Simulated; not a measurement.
ClGeH₅O₂Si, SMILES `[OH][GeH2][SiH](O)Cl`. The species carries charge 0 and has multiplicity 1.

```xyz
10

O    -0.443   -1.665    0.368
Ge   -0.950   -0.270   -0.662
Si    0.843    1.130    0.058
O     1.832    0.084    0.829
Cl    0.097    2.573    1.322
H    -1.060   -2.399    0.387
H    -2.375    0.158   -0.262
H    -0.955   -0.718   -2.139
H     1.613    1.849   -0.978
H     1.399   -0.743    1.078
```

Question: List the harmonic frequencies (cm⁻¹, unscaled) at PBE0-D4/def2-TZVP. (Estimate.)

Answer: Computed: 42, 107, 129, 140, 220, 273, 355, 451, 464, 549, 640, 661, 731, 750, 824, 874, 909, 920, 1004, 2121, 2135, 2257, 3788, 3905.

Question: Is this a minimum?

Answer: Yes, all 24 modes are real.

Question: Give the ideal-gas thermochemistry at 298.15 K and 1 bar (rigid rotor, harmonic oscillator; point group C1, symmetry number 1).

Answer: Zero-point energy 145.0 kJ/mol; H(298) − E = 169.9 kJ/mol; entropy 390.3 J/(mol·K), of which translation 173.1, rotation 121.0, vibration 96.2; G(298) − E = 53.5 kJ/mol. Modes under 100 cm⁻¹ are hindered rotations or soft bends, so the harmonic entropy is rough.

Question: And at 400, 500, 600, 800 and 1000 K?

Answer: 
```csv
T (K),H − E (kJ/mol),S (J/mol/K),G − E (kJ/mol)
400,184.0,430.8,11.7
500,199.5,465.3,-33.2
600,216.1,495.6,-81.3
800,251.9,547.0,-185.7
1000,290.1,589.6,-299.5
```

Wall times of runs on this molecule (10 atoms): PBE0-D4/def2-TZVP relaxation, 63 s; PBE0-D4/def2-TZVP vibrational analysis, 2.5 min. They ran on 4 threads (processor not recorded). The program was a development build.
